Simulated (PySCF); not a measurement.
H6Ga2, singlet, at the geometry of the source list, with bond 7-2 at 1.6 times its length; DF-PBE/def2-TZVP (PySCF).

Here is a job for PySCF.
```python
from pyscf import gto, scf, dft

mol = gto.M(
    atom='''
Ga    1.319300   -0.000000    0.000000
Ga   -1.319300   -0.000000    0.000000
H     0.000000    1.257000   -0.000000
H     2.049800    0.000000    1.366900
H     2.049800    0.000000   -1.366900
H     0.000000   -1.257000   -0.000000
H    -2.488100    0.000000    2.187040
H    -2.049800    0.000000   -1.366900
''',
    basis='def2-tzvp',
    charge=0,
    spin=0,
    verbose=4,
)

mf = dft.RKS(mol)
mf.xc = 'pbe'
mf.diis = False
mf.damp = 0.3
mf.diis_start_cycle = 200
mf.max_cycle = 150
mf = mf.density_fit(auxbasis='def2-universal-jkfit')
mf.kernel()
```

Problem. Write the output that PySCF gives for this input, abridged.

Solution. 
```
PySCF version 2.14.0

[INPUT] verbose = 4
[INPUT] num. atoms = 8
[INPUT] num. electrons = 68
[INPUT] charge = 0
[INPUT] spin (= nelec alpha-beta = 2S) = 0
[INPUT] symmetry False subgroup None
[INPUT] Mole.unit = angstrom
[INPUT] Symbol           X                Y                Z      unit          X                Y                Z       unit  Magmom
[...]
nuclear repulsion = 286.822271626864
number of shells = 56
number of NR pGTOs = 248
number of NR cGTOs = 132
basis = def2-tzvp
ecp = {}

******** <class 'pyscf.df.df_jk.DFRKS'> ********
method = DFRKS
initial guess = minao
damping factor = 0.3
level_shift factor = 0
DIIS disabled
SCF conv_tol = 1e-09
SCF conv_tol_grad = None
SCF max_cycles = 150
direct_scf = False
XC library pyscf.dft.libxc version 7.1.2
    S. Lehtola, C. Steigemann, M. J. T. Oliveira, and M. A. L. Marques,  SoftwareX 7, 1–5 (2018)
XC functionals = pbe
    J. P. Perdew, K. Burke, and M. Ernzerhof,  Phys. Rev. Lett. 77, 3865 (1996)
    J. P. Perdew, K. Burke, and M. Ernzerhof,  Phys. Rev. Lett. 78, 1396 (1997)
    J. P. Perdew, K. Burke, and M. Ernzerhof,  Phys. Rev. Lett. 77, 3865 (1996)
    J. P. Perdew, K. Burke, and M. Ernzerhof,  Phys. Rev. Lett. 78, 1396 (1997)
radial grids:
    Treutler-Ahlrichs [JCP 102, 346 (1995); DOI:10.1063/1.469408] (M4) radial grids

becke partition: Becke, JCP 88, 2547 (1988); DOI:10.1063/1.454033
pruning grids: <function nwchem_prune>
grids dens level: 3
symmetrized grids: False
atomic radii adjust function: <function treutler_atomic_radii_adjust>
small_rho_cutoff = 0
Set gradient conv threshold to 3.16228e-05
Initial guess from minao.
tot grids = 100656
init E= -3851.39949930067
[...]
cycle= 1 E= -3852.43707492279  delta_E= -1.04  |g|= 1.43  |ddm|= 2.11
[...]
cycle= 2 E= -3852.41302939372  delta_E= 0.024  |g|= 1.31  |ddm|= 1.27
[...]
cycle= 3 E= -3852.35814213821  delta_E= 0.0549  |g|= 1.38  |ddm|=  1.5
[...]
cycle= 4 E= -3852.22433263652  delta_E= 0.134  |g|= 1.39  |ddm|= 1.96
[...]
cycle= 5 E= -3852.2230173786  delta_E= 0.00132  |g|= 1.59  |ddm|=  2.1
[...]
cycle= 6 E= -3852.10843194087  delta_E= 0.115  |g|=  1.6  |ddm|= 2.28
[...]
cycle= 7 E= -3852.12300307305  delta_E= -0.0146  |g|= 1.88  |ddm|= 2.35
[...]
cycle= 8 E= -3852.01296463273  delta_E= 0.11  |g|= 1.85  |ddm|= 2.45
[...]
cycle= 9 E= -3852.00552708137  delta_E= 0.00744  |g|=  2.2  |ddm|= 2.53
[...]
cycle= 10 E= -3851.90121482596  delta_E= 0.104  |g|= 2.11  |ddm|= 2.64
[...]
[...]
[...]
cycle= 120 E= -3461.72737922832  delta_E= 5.15  |g|= 15.6  |ddm|= 69.8
[...]
cycle= 121 E= -3466.88075542225  delta_E= -5.15  |g|= 15.6  |ddm|= 69.8
[...]
cycle= 122 E= -3461.72737934138  delta_E= 5.15  |g|= 15.6  |ddm|= 69.8
[...]
cycle= 123 E= -3466.88075542418  delta_E= -5.15  |g|= 15.6  |ddm|= 69.8
[...]
cycle= 124 E= -3461.727379259  delta_E= 5.15  |g|= 15.6  |ddm|= 69.8
[...]
cycle= 125 E= -3466.88075542279  delta_E= -5.15  |g|= 15.6  |ddm|= 69.8
[...]
cycle= 126 E= -3461.72737931901  delta_E= 5.15  |g|= 15.6  |ddm|= 69.8
[...]
cycle= 127 E= -3466.8807554238  delta_E= -5.15  |g|= 15.6  |ddm|= 69.8
[...]
cycle= 128 E= -3461.72737927534  delta_E= 5.15  |g|= 15.6  |ddm|= 69.8
[...]
cycle= 129 E= -3466.88075542307  delta_E= -5.15  |g|= 15.6  |ddm|= 69.8
[...]
cycle= 130 E= -3461.72737930716  delta_E= 5.15  |g|= 15.6  |ddm|= 69.8
[...]
cycle= 131 E= -3466.88075542361  delta_E= -5.15  |g|= 15.6  |ddm|= 69.8
[...]
cycle= 132 E= -3461.72737928397  delta_E= 5.15  |g|= 15.6  |ddm|= 69.8
[...]
cycle= 133 E= -3466.88075542321  delta_E= -5.15  |g|= 15.6  |ddm|= 69.8
[...]
cycle= 134 E= -3461.72737930088  delta_E= 5.15  |g|= 15.6  |ddm|= 69.8
[...]
cycle= 135 E= -3466.88075542349  delta_E= -5.15  |g|= 15.6  |ddm|= 69.8
[...]
cycle= 136 E= -3461.72737928849  delta_E= 5.15  |g|= 15.6  |ddm|= 69.8
[...]
cycle= 137 E= -3466.88075542329  delta_E= -5.15  |g|= 15.6  |ddm|= 69.8
[...]
cycle= 138 E= -3461.7273792976  delta_E= 5.15  |g|= 15.6  |ddm|= 69.8
[...]
cycle= 139 E= -3466.88075542343  delta_E= -5.15  |g|= 15.6  |ddm|= 69.8
[...]
cycle= 140 E= -3461.72737929091  delta_E= 5.15  |g|= 15.6  |ddm|= 69.8
[...]
cycle= 141 E= -3466.88075542332  delta_E= -5.15  |g|= 15.6  |ddm|= 69.8
[...]
cycle= 142 E= -3461.72737929581  delta_E= 5.15  |g|= 15.6  |ddm|= 69.8
[...]
cycle= 143 E= -3466.8807554234  delta_E= -5.15  |g|= 15.6  |ddm|= 69.8
[...]
cycle= 144 E= -3461.72737929224  delta_E= 5.15  |g|= 15.6  |ddm|= 69.8
[...]
cycle= 145 E= -3466.88075542334  delta_E= -5.15  |g|= 15.6  |ddm|= 69.8
[...]
cycle= 146 E= -3461.72737929482  delta_E= 5.15  |g|= 15.6  |ddm|= 69.8
[...]
cycle= 147 E= -3466.88075542338  delta_E= -5.15  |g|= 15.6  |ddm|= 69.8
[...]
cycle= 148 E= -3461.72737929294  delta_E= 5.15  |g|= 15.6  |ddm|= 69.8
[...]
cycle= 149 E= -3466.88075542336  delta_E= -5.15  |g|= 15.6  |ddm|= 69.8
[...]
cycle= 150 E= -3461.72737929428  delta_E= 5.15  |g|= 15.6  |ddm|= 69.8
SCF not converged.
SCF energy = -3461.72737929428
```

Convergence was not reached.
